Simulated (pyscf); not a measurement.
6 silicon, germanium or tin steps of one kind (group migration, radical): barrier in eV, from the separated reactants or the lowest minimum found. Single points on ωB97X-D3(BJ)/def2-SVP structures (PySCF, gas phase). Functionals in def2-TZVP; the last column is ωB97M-D3(BJ)/def2-TZVP. Rows were drawn at random from the steps of this kind and element class whose saddle was verified and whose references are stable.

```
step                                                            PBE  M06-2X  r²SCAN  ωB97M-D3(BJ)
-------------------------------------------------------------  ----  ------  ------  ------------
Cl–SiH•–SiH₂–Cl → •H₂Si–SiH(Cl)–Cl                             1.17    1.38    1.33          1.36
Cl–SiH₂–Si•(Cl)–Cl -> •H₂Si–Si(Cl)(Cl)–Cl                      1.74    2.11    1.94          2.12
F–SiH•–SiH₂–F → F–SiH(F)–SiH₂•                                 1.29    1.50    1.42          1.41
•H₂Si–CH₂–Cl → •H₂C–SiH₂–Cl                                    0.67    0.95    0.73          0.85
•H₂C–CH(SiH₃)–Cl → H₃Si–CH•–CH₂–Cl                             0.25    0.38    0.36          0.33
F–Si•(F)–C(F)(F)–O–Si(F)(F)–F → F–C•(F)–Si(F)(F)–O–Si(F)(F)–F  1.10    1.18    1.09          1.16
```

Differences from the last column (eV): PBE: mean -0.17, median -0.15, mean size 0.17, lower in 6 of 6; M06-2X: mean +0.04, median +0.03, mean size 0.05, lower in 1 of 6; r²SCAN: mean -0.06, median -0.05, mean size 0.08, lower in 4 of 6. PBE is closest for row 6 (0.06 eV apart) and farthest for row 2 (0.38 eV). PBE, r²SCAN and M06-2X carry no added dispersion term. The last column is a level with limits of its own. Each barrier is that of the saddle found.
